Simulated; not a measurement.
Results of a calculation; reference values are marked as such.
The rutherfordium ion Rf+, 103 electrons, occupied as [Rn] 5f14 6d1 7s1 7p1 (not the ground configuration).

Code: a radial shooting solver on a logarithmic mesh with Libxc functionals. Model: Dirac Kohn-Sham, BP86, spin-unpolarised, spherical densities, point nucleus; open shells fill j = l - 1/2 first.

Energy parts (hartree):
part                        energy
total                  -38782.1047
kinetic                 52048.3494
electron-nucleus      -104342.5379
Hartree                 14122.2338
exchange-correlation     -610.1500

Orbitals (lengths in bohr, moments of r in powers of bohr; r(90%) holds 90 % of the orbital's charge):
orbital  occ.  eigenvalue (hartree)   <1/r>       <r^4>      <r>  r(90%)
1s1/2       2             -5799.377   158.3   9.752e-08  0.01119  0.0211
2s1/2       2             -1137.976   41.25  0.00001234  0.04608  0.0738
2p1/2       2             -1100.423   40.99   6.776e-06  0.03659  0.0632
2p3/2       4             -835.3607   26.31  0.00001646  0.04863  0.0792
3s1/2       2             -298.2321   14.67   0.0004407   0.1211   0.180
3p1/2       2             -281.3837   14.52   0.0003657   0.1129   0.172
3p3/2       4             -218.3664   10.61   0.0006948   0.1344   0.202
3d3/2       4             -193.4812   10.51   0.0004256   0.1151   0.179
3d5/2       6             -181.8167   9.847   0.0005052   0.1211   0.187
4s1/2       2             -81.50387   6.268    0.008465   0.2607   0.374
4p1/2       2             -73.69407   6.135    0.008378   0.2574   0.374
4p3/2       4             -56.28890   4.802     0.01469   0.2977   0.429
4d3/2       4             -44.47004   4.632     0.01439   0.2904   0.429
4d5/2       6             -41.46954   4.396     0.01660   0.3016   0.444
4f5/2       6             -25.90339   4.168     0.01470   0.2827   0.433
4f7/2       8             -25.05089   4.079     0.01572   0.2880   0.440
5s1/2       2             -19.55981   2.860      0.1325   0.5249   0.740
5p1/2       2             -16.27823   2.739      0.1510   0.5388   0.765
5p3/2       4             -11.61356   2.223      0.2687   0.6223   0.884
5d3/2       4              -6.94016   2.006      0.3955   0.6732   0.976
5d5/2       6              -6.26154   1.909      0.4659   0.7008    1.02
6s1/2       2              -3.17847   1.197       3.039    1.141    1.62
6p1/2       2              -2.16384   1.069       4.710    1.258    1.81
6p3/2       4              -1.40656  0.8455       10.54    1.530    2.22
5f5/2       6              -1.03413   1.428       2.132   0.9280    1.46
5f7/2       8              -0.92443   1.384       2.492   0.9577    1.51
7s1/2       1              -0.48789  0.4200       151.5    3.003    4.34
6d3/2       1              -0.40286  0.5511       72.10    2.326    3.60
6d5/2       0              -0.36103  0.5115       95.35    2.494    3.87
7p1/2       1              -0.30967  0.3401       344.8    3.664    5.33
7p3/2       0              -0.23950  0.2842       674.8    4.353    6.29

The highest occupied level is 7p1/2 at -8.426 eV. The configuration is held as typed, so some empty levels lie below it. The density falls to 0.001 e/bohr^3 at r = 4.75 bohr. Summed over all electrons, <r^2> = 75.43 bohr^2, which gives a Langevin (diamagnetic) susceptibility term of -59.7 x 10^-6 cm^3/mol.

Timing: the calculation behind this took 0.25 s on one thread (processor not recorded).
